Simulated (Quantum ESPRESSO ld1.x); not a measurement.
The numbers below are computed, except where a source is named.
Cs9+, 46 electrons, occupied as [Kr] 4d10 (the NIST ground configuration). Level of theory: non-relativistic Kohn-Sham, LDA (Slater exchange, VWN5 correlation), spin-polarised, spherical densities, point nucleus; relativity is left out, which matters for an element this heavy (ld1.x of Quantum ESPRESSO 7.5).

Normalised radial functions P(r) = r R(r), r in bohr:

```
   r/bohr * 3d, o 5s (the largest magnitude, 1.95, reaches the edge; | marks zero, & curves that meet)
 0.001801                             *o
 0.002064                             *o
 0.002364                             *o
 0.002709                             *o
 0.003103                             *o
 0.003555                             *o
 0.004073                             *o
 0.004667                             *o
 0.005346                             * o
 0.006125                             * o
 0.007018                             * o
 0.007976                             * o
 0.009138                             * o
  0.01047                             * o
  0.01199                             * o
  0.01374                             * o
  0.01574                             * o
  0.01804                             * o
  0.02066                             * o
  0.02368                             |*o
  0.02712                             |&
  0.03108                             |&
   0.0356                             o *
  0.04079                            o|  *
  0.04673                           o |  *
  0.05354                           o |    *
  0.06134                          o  |     *
  0.07028                         o   |       *
  0.08051                         o   |         *
  0.09224                          o  |            *
   0.1057                          o  |               *
   0.1211                            o|                  *
   0.1387                             o                    *
   0.1589                             | o                     *
   0.1821                             |   o                     *
   0.2086                             |    o                     *
    0.239                             |    o                     *
   0.2738                             |    o                    *
   0.3137                             |  o                   *
   0.3594                             o                   *
   0.4118                         o   |               *
   0.4717                       o     |           *
   0.5405                     o       |       *
   0.6143                     o       |    *
   0.7037                        o    |  *
   0.8063                           o | *
   0.9237                             |* o
    1.058                             *       o
    1.212                             *           o
    1.389                             *             o
    1.591                             *            o
    1.823                             *          o
    2.089                             *       o
    2.393                             *    o
    2.742                             *  o
    3.141                             *o
    3.599                             *o
    4.123                             &
    4.724                             &
```

3d: eigenvalue -845.36 eV, 0 radial nodes, <r> = 0.274 bohr, 90 % of the charge inside 0.429 bohr. 5s (empty): eigenvalue -129.18 eV, 4 radial nodes at r = 0.0354, 0.136, 0.355, 0.843 bohr, <r> = 1.52 bohr, 90 % of the charge inside 2.13 bohr.

The calculation behind this took 0.64 s on one thread (processor not recorded).
